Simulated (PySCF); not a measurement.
**Ionisation energy along the 10-electron series**

Calculated with PySCF 2.14 and a two-component X2C-1e Hamiltonian (Gaussian nucleus, no Breit or QED terms), each ion in its own even-tempered basis scaled to its charge; GMP2 freezes nothing and drops the highest virtual spinors. Values in eV. NIST values: (m) measured, (s) semi-empirical, (t) theoretical.

```tsv
ion	configuration	GHF (spin-free)	GMP2 (spin-free)	GHF (screened spin-orbit)	GMP2 (screened spin-orbit)	NIST
Ac⁷⁹⁺	[Ne]	24399.6	24401.4	23509.3	23511.0	23480 ± 140 (t)
Pa⁸¹⁺	[Ne]	25670.2	25672.0	24689.7	24691.4	24660 ± 160 (t)
```

(1) Fill in the row of Th⁸⁰⁺.

## Answers

(1) configuration: [Ne]; GHF (spin-free): 25030.2; GMP2 (spin-free): 25032.0; GHF (screened spin-orbit): 24095.6; GMP2 (screened spin-orbit): 24097.4; NIST: 24060 ± 150 (t).
